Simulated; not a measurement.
Results of a calculation; reference values are marked as such.
Ra, 88 electrons, occupied as [Rn] 7s2.

Code: a radial shooting solver on a logarithmic mesh with Libxc functionals. Model: scalar-relativistic Kohn-Sham, PBE, spin-polarised, spherical densities, finite nucleus; Fermi nuclear charge, rms radius 5.7211 fm; hard spherical wall at 2 bohr.

Energy parts (eV):
total: -678254.24
kinetic: 787955.45
electron-nucleus: -1717922.51
Hartree: 263750.33
exchange-correlation: -12037.51

Orbitals (lengths in bohr, moments of r in powers of bohr; <r^-3> diverges for s and p1/2):
orbital,occ.,eigenvalue (eV),<r>,<r^2>,<r^-3>
1s,2,-104007.7,0.01457,0.0002964,-
2s,2,-19030.26,0.06121,0.004454,-
2p,6,-16026.56,0.05640,0.003897,39400
3s,2,-4644.725,0.1579,0.02855,-
3p,6,-3800.538,0.1612,0.03015,9386
3d,10,-3015.004,0.1464,0.02504,1083
4s,2,-1066.468,0.3445,0.1339,-
4p,6,-790.6970,0.3696,0.1551,2394
4d,10,-495.3072,0.3859,0.1716,248.3
4f,14,-175.9191,0.3920,0.1819,53.40
5s,2,-157.2609,0.7480,0.6259,-
5p,6,-78.4494,0.8495,0.8075,482.8
5d,10,8.1016,0.9935,1.096,39.01
6s,2,56.6296,1.252,1.714,-
6p,6,96.7131,1.257,1.755,300.3
6d,0,156.9212,1.216,1.694,44.12
7s,2,275.7219,1.205,1.684,-
7p,0,329.5740,1.188,1.650,482.3

The highest occupied level is 7s at 275.72 eV. The configuration is held as typed, so some empty levels lie below it. The density falls to 0.001 e/bohr^3 at r = 1.98 bohr. The pressure on the wall is 46900 GPa. Summed over all electrons, <r^2> = 40.36 bohr^2, which gives a Langevin (diamagnetic) susceptibility term of -32 x 10^-6 cm^3/mol.

Time and hardware: the run behind this needed 0.28 s of wall time on one thread (processor not recorded).
